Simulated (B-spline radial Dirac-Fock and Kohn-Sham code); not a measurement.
**X-ray scattering factor of Nd³⁺**

System: Nd³⁺, configuration 1s2 2s2 2p6 3s2 3p6 3d10 4s2 4p6 4d10 4f2 5s2 5p6 6s1 (not the ground configuration).

Model: Dirac-Fock densities. Program: a B-spline atomic structure program. f₀ is the Fourier transform of the spherical electron density, S the Waller-Hartree incoherent function, and s = sin θ/λ.

| s (Å⁻¹) | f₀ | S |
| --- | --- | --- |
| 0 | 57.000 | 0.000 |
| 0.04 | 56.468 | 0.640 |
| 0.05 | 56.179 | 0.969 |
| 0.06 | 55.835 | 1.344 |
| 0.08 | 55.002 | 2.192 |
| 0.1 | 54.010 | 3.109 |
| 0.12 | 52.902 | 4.052 |
| 0.14 | 51.714 | 5.001 |
| 0.17 | 49.848 | 6.421 |
| 0.21 | 47.309 | 8.286 |
| 0.26 | 44.198 | 10.529 |
| 0.32 | 40.703 | 13.070 |
| 0.38 | 37.570 | 15.413 |
| 0.47 | 33.569 | 18.419 |
| 0.57 | 29.897 | 21.152 |
| 0.7 | 25.947 | 24.266 |
| 0.85 | 22.312 | 27.557 |
| 1.04 | 18.988 | 31.279 |
| 1.27 | 16.317 | 34.997 |
| 1.55 | 13.906 | 38.351 |
| 1.89 | 11.285 | 41.290 |
| 2.31 | 8.561 | 44.048 |

f₀ starts at the number of electrons, 57, and has fallen to half at s ≈ 0.62 Å⁻¹. The sum of ⟨r²⟩ over the electrons is 46.09 bohr².

Values without a named source are computed, but for edge energies of neutral atoms, which are taken from tables.
